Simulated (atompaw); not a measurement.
# Co: PAW (atompaw) pseudisation with LDA (PW92), scalar-relativistic reference atom.

```json
{"Element": "Co (Z = 27)", "Generator": "atompaw 4.2.0.5", "Type": "PAW", "Functional": "LDA (PW92)", "Relativity": "scalar-relativistic", "Frozen core": "[Ne] 3s2", "Valence charge": "15", "Reference configuration": "3p6 3d7 4s2 4p0", "Partial waves": "4s (bound): rc 2.55 bohr; 4s channel at -0.1 Ry: rc 2.55 bohr; 3p (bound): rc 1.35 bohr; 4p (bound, empty): rc 2.55 bohr; 3d (bound): rc 1.05 bohr; 3d channel at 0.3 Ry: rc 1.05 bohr", "Local potential": "bessel scheme, radius 1.80 bohr", "Core correction": "smooth core density matched at 2.20 bohr", "Augmentation charge": "besselshape compensation charge, radius 2.20 bohr; PAW radius 2.55 bohr; waves and projectors: modrrkj vanderbiltortho"}
```

All-electron outer shells of the reference configuration (LDA (PW92), scalar-relativistic, ld1.x):

```csv
shell,level (eV),outermost node (bohr),outermost maximum (bohr)
2p,-769.44,–,0.17
3s,-101.87,0.31,0.67
3p,-65.52,0.28,0.68
3d,-8.46,–,0.66
4s,-5.67,0.96,2.29
4p,-1.39,1.05,3.21
```

Question: Does the generator finish with these settings?

Answer: No. atompaw 4.2.0.5 stopped with "atompaw: The overlap operator has at least one negative eigenvalue!": the overlap operator built from these waves and projectors is not positive definite.

Cost: the atompaw run behind this lasted 7.4 s of wall time on one thread (processor not recorded).
